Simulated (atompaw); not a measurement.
## Building the PAW (atompaw) potential for Ag (Z = 47) (LDA (PW92), non-relativistic).

The input file (atompaw 4.2.0.5):

```
Ag 47
LDA-PW loggrid 1500 logderivrange -8 5 326
5 5 4 0 0 0
5 0 1
5 1 0
0 0 0
c
c
c
v
v
c
c
v
v
c
v
2
2.05 2.00 1.80 1.85
n
n
y
2.75
n
custom rrkj vanderbiltortho sinc
3 -0.5 ultrasoft
1.15
1.85
1.85
2.05
2.05
1.15
PWSCFOUT
UPFDX 0.0125d0 UPFXMIN -7.d0 UPFZMESH 47.d0
END
```

Command:

```bash
atompaw < Ag.input > Ag.log
```

The program printed (summary file):

```
Completed calculations for Ag (AE)

 Exchange-correlation type: LDA, Perdew-Wang correlation

 Radial integration grid is logarithmic
 r0 =   1.8425370E-04 h =   8.6599239E-03   n =      1500 rmax =   8.0000000E+01

 Non-relativistic calculation

 AEatom converged in  30 iterations
   nz     =  47.00
   delta  =       8.669048425322E-17

 All Electron Orbital energies:
  n  l      occupancy      energy
  1  0      2.0000000E+00 -1.8006495E+03
  2  0      2.0000000E+00 -2.5971969E+02
  3  0      2.0000000E+00 -4.7356730E+01
  4  0      2.0000000E+00 -6.4458957E+00
  5  0      1.0000000E+00 -3.1489128E-01
  2  1      6.0000000E+00 -2.4182681E+02
  3  1      6.0000000E+00 -4.0135122E+01
  4  1      6.0000000E+00 -4.1729157E+00
  5  1      0.0000000E+00 -6.4364396E-02
  3  2      1.0000000E+01 -2.6735482E+01
  4  2      1.0000000E+01 -5.9716541E-01

 Total energy
   Total                    :   -10390.02344149145756

 ---
 Completed calculations for Ag (SC)

 Exchange-correlation type: LDA, Perdew-Wang correlation

 Radial integration grid is logarithmic
 r0 =   1.8425370E-04 h =   8.6599239E-03   n =      1500 rmax =   8.0000000E+01

 Non-relativistic calculation

 SCatom converged in   1 iterations
   nz     =  47.00
   delta  =       4.552318090632E-17

 Valence Electron Orbital energies:
  n  l      occupancy      energy
   4  0      2.0000000E+00 -6.4458957E+00
   5  0      1.0000000E+00 -3.1489128E-01
   4  1      6.0000000E+00 -4.1729157E+00
   5  1      0.0000000E+00 -6.4364396E-02
   4  2      1.0000000E+01 -5.9716541E-01

 Total energy
   Total                    :   -10390.02344149161945
   Valence                  :     -539.10393071686099

 PAW parameters:
       lmax =            2
         rc =    2.0519516177981836
        irc =         1077
   rc_shape =    2.0167149645268041
    rc_vloc =    1.8019691426839481
    rc_core =    1.8654889902850436
   Vloc: Non norm-conserving form with l= 3;e=  -5.0000E-01
   Projector type: RRKJ pseudization + Vanderbilt ortho.
   Sinc^2 compensation charge shape zeroed at   2.0167E+00

 Number of basis functions     6
 No.   n  nodes  l      Energy         Cp coeff         Occ
  1    4    3    0   -0.6445896E+01 -0.3945845E+01  0.2000000E+01
  2    5    4    0   -0.3148913E+00 -0.4883393E+01  0.1000000E+01
  3    4    2    1   -0.4172916E+01  0.3772952E+02  0.6000000E+01
  4    5    3    1   -0.6436440E-01 -0.5060457E+03  0.0000000E+00
  5    4    1    2   -0.5971654E+00 -0.2014900E+01  0.1000000E+02
  6  999    2    2    0.2750000E+01 -0.5690396E+00  0.0000000E+00

 Eigenvalues of overlap operator (in the basis of projectors):
    1        4.31201349E-02
    2        1.16364708E+00
    3        2.47809868E+00
    4        5.53379495E+00
    5        2.90553816E+01
    6        1.85390005E+08

 Orbital leakage outside PAW augmentation regions
   orb  is_core?  %out_of_sphere
   1 0    T           0.00
   2 0    T           0.00
   3 0    T           0.00
   4 0    F           0.48
   5 0    F          85.23
   2 1    T          -0.00
   3 1    T           0.00
   4 1    F           1.35
   5 1    F          96.43
   3 2    T           0.00
   4 2    F          14.68

 Summary of PAW energies
   Total valence energy     :   -538.87942888131943
   Smooth energy            :     11.87389027630449
   One center               :   -550.75331915762388
   Smooth kinetic           :     55.42831785930860
   Vloc energy              :    -32.66597492173540
   Smooth exch-corr         :    -17.73209370131134
   One-center xc            :   -264.57535263086078
```

The run took about 0.48 s on one core of a shared server CPU.
